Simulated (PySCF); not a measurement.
Computed at ωB97X-D3(BJ)/ma-def2-TZVP // PBE0-D3(BJ)/def2-SVP with PySCF (density fitting, grid level 2). The prefix ma- adds one diffuse s and one diffuse p function on all atoms but H. ωB97X-D3(BJ) is ωB97X-V with D3(BJ) in place of VV10. Zero-point energies come from unscaled PBE0-D3(BJ)/def2-SVP harmonic frequencies.

**Question.** Rank by ionisation energy (adiabatic, 0 K with zero-point energy, eV), lowest first.
A. hexafluoropropylene, `FC(F)=C(F)C(F)(F)F` (C3F6)
B. hydrogen chloride, `Cl` (HCl)
C. hydrogen selenide, `[SeH2]` (H2Se)
D. `CN(C)BN(C)C` (C4H13BN2)
E. `CO[SiH3]` (CH6OSi)
F. `C` (CH4)

**Answer.** D (7.79), C (9.90), E (10.18), A (10.37), F (12.57), B (12.80).

Others at the same level:
```
                          molecule  ionisation energy (adiabatic, 0 K with zero-point energy, eV)
oxalic acid, O=C(O)C(=O)O (C2H2O4)                                                          10.64
     chloroform, ClC(Cl)Cl (CHCl3)                                                          11.49
```

Time and hardware: 8 timed runs behind this (inputs of 2 to 20 atoms) needed 6.4 s to 56 min of wall time each (median 3.8 min), on one thread of various Arm Neoverse and Intel Xeon processors. The hosts were shared, so the times are rough.
